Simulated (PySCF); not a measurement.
## Two-component Hartree-Fock for Ds(93+) (darmstadtium, charge +93)

Start: [Ne] 3s2 3p5; 3p1/2 filled at m_j = +1/2; 3p3/2 filled at m_j = -3/2, -1/2, +1/2, +3/2. Calculated with PySCF 2.14 in an uncontracted even-tempered set (17 s from 44 bohr⁻², ratio 2.4; 15 p from 58 bohr⁻², ratio 2.4; 4 d from 200 bohr⁻², ratio 2.6; 4 f from 290 bohr⁻², ratio 2.6): generalised Hartree-Fock with the X2C-1e Hamiltonian and a Gaussian nucleus; one run each with spin-orbit coupling (SO) screened by Boettger's factors, then bare. This is a chosen level, not necessarily the ground level.

```tsv
spinor shell	electrons	ε, screened SO (eV)	ε, bare SO (eV)	weight of nominal j (bare SO)	rms radius, bare SO (bohr)
1s1/2	2	-192508.9	-192498.6	1.000	0.0112
2s1/2	2	-46360.8	-46358.3	1.000	0.0455
2p1/2	2	-45365.2	-45591.0	1.000	0.0370
2p3/2	4	-35480.1	-35443.2	1.000	0.0491
3s1/2	2	-18162.1	-18161.5	1.000	0.113
3p1/2	1	-17787.0	-17845.5	1.000	0.105
3p3/2	4	-15080.6	-15070.2	1.000	0.126
```

```json
{"quantity": "E (hartree)", "screened SO": "-32463.48240", "bare SO": "-32475.66802"}
{"quantity": "M_J", "screened SO": "1/2", "bare SO": "1/2"}
{"quantity": "⟨J²⟩", "screened SO": "0.750", "bare SO": "0.750"}
{"quantity": "⟨L²⟩", "screened SO": "2.284", "bare SO": "2.297"}
{"quantity": "⟨S²⟩", "screened SO": "1.034", "bare SO": "1.047"}
```

Each row is a mean over spinors that exchange with the open shell spreads, by up to 48.037 eV (2p1/2).

Breit and QED terms are absent; they matter most for the inner s and p1/2 levels.

Densities and radii are taken from the X2C orbitals without a picture-change correction, which distorts them close to the nucleus.

Cost: two timed runs behind this took 4.3 s of wall time each, on one thread of Arm Neoverse V2. The hosts were shared with other jobs. Work shared with other runs, such as the integrals, isn't counted.
